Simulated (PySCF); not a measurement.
Gas-phase reaction: 2 CF3Br = Br2 + 6 F + 2 C

Computed with PySCF and rigid-rotor harmonic-oscillator thermochemistry at 1 bar. † marks an energy on the PBE0/def2-TZVP geometry and frequencies; other levels use their own. 6-31G* has spherical d functions here. Open shells (unrestricted): F (multiplicity 2), C (multiplicity 3); the rest are closed-shell singlets. Spin-orbit splitting is ignored; it lowers the true energy and changes the entropy of F, C. B3LYP is the form with VWN-RPA correlation. Br: all electrons, no relativistic terms.

B3LYP/6-31G* gives ΔH°(298 K) = 3274 kJ.

What do PBE0/def2-SVP†, PBE0/def2-QZVP†, PBE/def2-SVP give?

PBE0/def2-SVP†: 3368 kJ; PBE0/def2-QZVP†: 3268 kJ; PBE/def2-SVP: 3586 kJ. For scale, ΔH°(298 K) is 3274 kJ at this level, 3277 kJ at ωB97M-V/def2-TZVP†, and runs from 2089 to 4113 kJ over the 20 levels computed († marks an energy on the PBE0/def2-TZVP geometry).
